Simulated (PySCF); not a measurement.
Si(CF3)(OH)3 (CH3F3O3Si), SMILES O[Si](O)(O)C(F)(F)F.

Geometry: PBE0-D3(BJ)/def2-SVP. The values are those of a single conformer.

Vertical ionisation energy (IE) and electron affinity (EA) in eV. Rows of orbital energies are one-electron estimates. Where ΔSCF, EOM or ADC give a negative EA the extra electron is unbound and the value depends on the basis.

```
level                                            IE     EA
--------------------------------------------  -----  -----
−ε(HOMO), −ε(LUMO), M06-2X/def2-TZVP (PySCF)  10.77  -0.88
−ε(HOMO), −ε(LUMO), PBE/def2-TZVP (PySCF)      7.45   0.61
```
